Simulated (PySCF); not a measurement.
Delta-SCF ions had no search for a lower state. 

**[B12H12]2- (charge -2, multiplicity 1)**

Method: ωB97X-D3(BJ)/def2-SVPD // PBE0-D3(BJ)/def2-SVPD (PySCF).

HOMO: -2.08 eV
vertical detachment energy (Delta-SCF): 1.61 eV
total energy: -305.8267 Ha
cost: about 16 core-minutes (a rough figure)

```xyz
24

B     -0.8077     1.2989     0.7311
B      0.5327     1.5547    -0.4160
B     -0.5327    -1.5548     0.4160
B      1.0257    -0.9119     0.9951
B     -1.0258     0.9119    -0.9951
B      0.8558     0.8519     1.1899
B     -0.5028    -0.2255     1.6032
B      0.8077    -1.2989    -0.7311
B     -0.8558    -0.8519    -1.1899
B      0.5028     0.2255    -1.6032
B      1.6657     0.1884    -0.2527
B     -1.6657    -0.1884     0.2527
H     -1.3857     2.2286     1.2544
H      0.9139     2.6676    -0.7137
H     -0.9139    -2.6676     0.7137
H      1.7599    -1.5646     1.7074
H     -1.7600     1.5646    -1.7074
H      1.4683     1.4616     2.0416
H     -0.8627    -0.3869     2.7508
H      1.3857    -2.2286    -1.2544
H     -1.4683    -1.4616    -2.0416
H      0.8627     0.3869    -2.7508
H      2.8580     0.3233    -0.4336
H     -2.8580    -0.3233     0.4336
```
Charge -2, spin multiplicity 1.
